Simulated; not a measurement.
Values are calculated unless marked as measured or tabulated.
All-electron atom: neutral uranium in [Rn] 5f3 6d2 7s1 (not the ground configuration).

Level of theory: scalar-relativistic Kohn-Sham, BLYP, spin-unpolarised, spherical densities, finite nucleus; Fermi nuclear charge, rms radius 5.8571 fm (a radial shooting solver on a logarithmic mesh with Libxc functionals).

Energy parts (eV):
| part | energy |
|---|---|
| total | -760900.38 |
| kinetic | 893600.28 |
| electron-nucleus | -1924971.03 |
| Hartree | 283337.66 |
| exchange-correlation | -12867.29 |

Orbitals (lengths in bohr, moments of r in powers of bohr):
orbital  occ.  eigenvalue (eV)      <r>
1s          2        -115928.4  0.01366
2s          2        -21678.23  0.05733
2p          6        -18024.93  0.05340
3s          2        -5472.938   0.1479
3p          6        -4458.114   0.1521
3d         10        -3574.006   0.1383
4s          2        -1393.602   0.3203
4p          6        -1061.885   0.3450
4d         10        -726.9073   0.3580
4f         14        -371.8136   0.3546
5s          2        -308.8261   0.6672
5p          6        -206.2138   0.7511
5d         10         -97.9481   0.8831
5f          3          -2.3686    1.522
6s          2         -46.7632    1.473
6p          6         -22.2824    1.827
6d          2          -1.7550    3.468
7s          1          -3.8226    4.160

The highest occupied level is 6d at -1.755 eV. Summed over all electrons, <r^2> = 104.2 bohr^2, which gives a Langevin (diamagnetic) susceptibility term of -82.5 x 10^-6 cm^3/mol.

Cost: the run behind this took 0.24 s of wall time on one thread (processor not recorded).
